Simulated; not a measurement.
`CCCCCCCCCC#N` + `[OH][InH][F]` → `N#C[O][InH][F]` + `CCCCCCCCC`  (substitution at a C–C bond)

Isolated molecules relaxed with PBE0-D4/def2-TZVP; ΔE leaves out vibrations. CCSD(T)/CBS is the MP2 limit (def2-TZVPP, def2-QZVPP) plus CCSD(T) − MP2 in def2-TZVPP, frozen cores. DFT in def2-TZVPP. def2 core potentials past Kr. For In outer-core shells are correlated without core-valence functions, which leaves a few kJ/mol of doubt a bond. One conformer a species, not always the lowest.

| species | PBE energy (Eh) |
| --- | --- |
| `CCCCCCCCCC#N` | -446.78844 |
| `[OH][InH][F]` | -366.34892 |
| `N#C[O][InH][F]` | -458.51013 |
| `CCCCCCCCC` | -354.61932 |

Work out ΔE.

ΔE = (-458.51013) + (-354.61932) − (-446.78844) − (-366.34892) = 0.00791 Eh = +20.8 kJ/mol. CCSD(T)/CBS gives +44.5 kJ/mol.

Largest T1 diagnostic among the species: 0.017.

The D4 term adds +7.9 kJ/mol with B3LYP and +5.1 kJ/mol with PBE0; it sums over pairs of atoms, weighted by their polarisabilities, and B3LYP, whose exchange is more repulsive, gets the larger term. In def2-TZVPP, CCSD(T) changes the Hartree–Fock value by +26.7 kJ/mol (the triples alone add +1.8 kJ/mol) and MP2 changes it by +33.0 kJ/mol.

B3LYP here is the variant with VWN-RPA as its local correlation; programs differ in this.

Wall-clock times of runs on species here: CCSD(T)/def2-TZVPP single point (4 runs), 11 s to 11 min each. They ran on 2 to 4 threads of AMD EPYC 7R13 or Arm Neoverse V1, plus one NVIDIA H100 GPU for 3 of the runs. Shared hosts and GPUs; development build.
